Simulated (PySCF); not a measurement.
P, quartet; HF/def2-TZVP (PySCF).

This input is right and runs as meant.

PySCF was given this input:
```python
from pyscf import gto, scf

mol = gto.Mole()
mol.atom = '''
    P     0.00000000    0.00000000    0.00000000
'''
mol.basis = 'def2-tzvp'
mol.spin = 3
mol.verbose = 4
mol.build()

mf = scf.UHF(mol)
mf.kernel()
```

It converges to -340.70986 Eh.

Edit:
```diff
 '''
-mol.basis = 'def2-tzvp'
+mol.basis = 'def2-tvzp'
 mol.spin = 3
```

**Question.** What happens when this is run?

**Answer.** The basis name is misspelt as def2-tvzp. The program stops before any SCF cycle: `pyscf.lib.exceptions.BasisNotFoundError: def2-tvzp`.

Edit:
```diff
 mol.basis = 'def2-tzvp'
-mol.spin = 3
+mol.spin = 5
 mol.build()
```

**Question.** What happens when this is run?

**Answer.** The spin was typed as 5, another state of the same parity. The run ends without an error, but with the wrong result: -340.13391 Eh against -340.70986 Eh for the correct input (361.4 kcal/mol). Signs: electrons (alpha, beta) 10, 5 in place of 9, 6; <S^2> 8.75 in place of 3.75.

Edit:
```diff
 mol.basis = 'def2-tzvp'
-mol.spin = 3
+mol.spin = 4
 mol.build()
```

**Question.** What happens when this is run?

**Answer.** spin was given the multiplicity 2S+1, but PySCF reads 2S. The program stops before any SCF cycle: `RuntimeError: Electron number 15 and spin 4 are not consistent`.
